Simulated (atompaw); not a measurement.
# Building the PAW (atompaw) potential for bromine (Br) (PBEsol, scalar-relativistic).

```
Element                 : Br (Z = 35)
Generator               : atompaw 4.2.0.5
Type                    : PAW
Functional              : PBEsol
Relativity              : scalar-relativistic
Frozen core             : [Ar] 3d10
Valence charge          : 7
Reference configuration : 4s2 4p5
Partial waves           : 4s (bound): rc 1.60 bohr; 4s channel at 2.15 Ry: rc 1.20 bohr; 4p (bound): rc 1.60 bohr; 4p channel at -0.15 Ry: rc 1.60 bohr
Local potential         : troulliermartins scheme with l = 2 at 0.5 Ry, radius 1.40 bohr
Core correction         : smooth core density matched at 1.50 bohr
Augmentation charge     : sinc compensation charge, radius 1.50 bohr; PAW radius 1.60 bohr; waves and projectors: custom rrkj vanderbiltortho
```

Problem. Is a potential produced?

Solution. No. atompaw 4.2.0.5 stopped with "atompaw: The overlap operator has at least one negative eigenvalue!": the overlap operator built from these waves and projectors is not positive definite.

The atompaw run behind this lasted 4.6 s of wall time on one thread (processor not recorded).
